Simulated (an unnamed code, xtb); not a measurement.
## Redistribution: Si(CH3)(SiH3)F2 + Si2H3F3 → Si(SiH3)F3 + CH6F2Si2

Species: Si(CH3)(SiH3)F2, singlet; Si2H3F3 `F[SiH2][SiH](F)F`, singlet; Si(SiH3)F3, singlet; CH6F2Si2 `C[SiH](F)[SiH2]F`, singlet. The partners trade CH3 for F; both sit on Si, so the bond types are kept.

Shapes, held fixed at every level: PBE0-D4/def2-TZVP. Flexible molecules stand in one conformer, not always the lowest. Programs: unnamed code, xtb 6.7.1. Electronic energies: no zero-point or thermal term.

```tsv
level	kind	ΔE (kJ/mol)	less CCSD(T)/CBS estimate	core time (sum over the molecules)
GFN0-xTB	semi-empirical	+3.6	+15.0	–
HF/def2-TZVPP	Hartree–Fock	-10.4	+1.0	–
PBE-D4/def2-TZVPP	GGA	-10.2	+1.2	28 s
r2SCAN-D4/def2-TZVPP	meta-GGA	-11.6	-0.2	54 s
B2PLYP/def2-TZVPP	double hybrid	-10.4	+1.0	60 s
CCSD(T)/def2-TZVPP	coupled cluster or CI	-11.7	-0.3	20 min
CCSD/def2-TZVPP	coupled cluster or CI	-11.6	-0.2	–
CCSD(T)/CBS estimate	coupled cluster or CI	-11.4	0.0	24 min
```

The highest level, CCSD(T)/CBS estimate, gives ΔE = -11.4 kJ/mol; the levels span -11.7 to +3.6. They disagree on the sign: 1 of 8 are positive. The column of differences is taken from that level and isn't an error. No measured value is set beside it here. The CBS estimate extrapolates MP2 from def2-TZVPP and def2-QZVPP and adds CCSD(T) − MP2 in the triple-zeta set, cores frozen. Core time is wall time times threads, on shared x86 and Arm servers, and rough.

Cost: 35 of the runs behind this took 1 to 4 threads of various AMD EPYC, Arm Neoverse and Intel Xeon processors (where recorded). Some hosts were shared, so the times are rough. The unnamed code was a development build.
